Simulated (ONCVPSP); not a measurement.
radium: ONCV pseudisation with PW91, fully relativistic reference atom.

ONCVPSP 4.0.1 input, shortened (lines: element, Z, core and valence counts, functional; n l f; lmax; l rc ep ncon nbas qcut; lloc lpopt rc5 dvloc0; l nproj debl; icmod fcfact rcfact), PW91, fully relativistic:

```
  Ra 88.00   15    1  -109134      upf
    1    0    2.00
    2    0    2.00
    2    1    6.00
    3    0    2.00
    3    1    6.00
    3    2   10.00
    4    0    2.00
    4    1    6.00
    4    2   10.00
    4    3   14.00
    5    0    2.00
    5    1    6.00
    5    2   10.00
    6    0    2.00
    6    1    6.00
    7    0    1.00
    3
    0    2.95    0.00    5    9    2.60
    1    2.75    0.03    4    9    2.90
    2    2.80    0.47    4    8    3.80
    3    2.65    0.28    4    9    3.80
    4    3    2.40    0.00
    0    2    2.20
    1    2    0.70
    2    2    2.30
    3    2    3.00
    0    0.00    0.00
```

Open shells are filled in proportion to 2j + 1.

All-electron outer shells of the reference configuration (PW91, scalar-relativistic, ld1.x):

```tsv
shell	level (eV)	outermost node (bohr)	outermost maximum (bohr)
7s	-7.73	1.98	3.80
```

(1) Does this generation succeed?

Answers

(1) No. ONCVPSP 4.0.1 stopped with "optimize: ERROR ps0norm > uunorm, code will stop": the continuity conditions at rc already need more norm inside rc than the all-electron wave has, so norm conservation cannot be met. It happened in the s channel.

Time and hardware: the ONCVPSP run behind this lasted 0.38 s of wall time on one thread (processor not recorded).
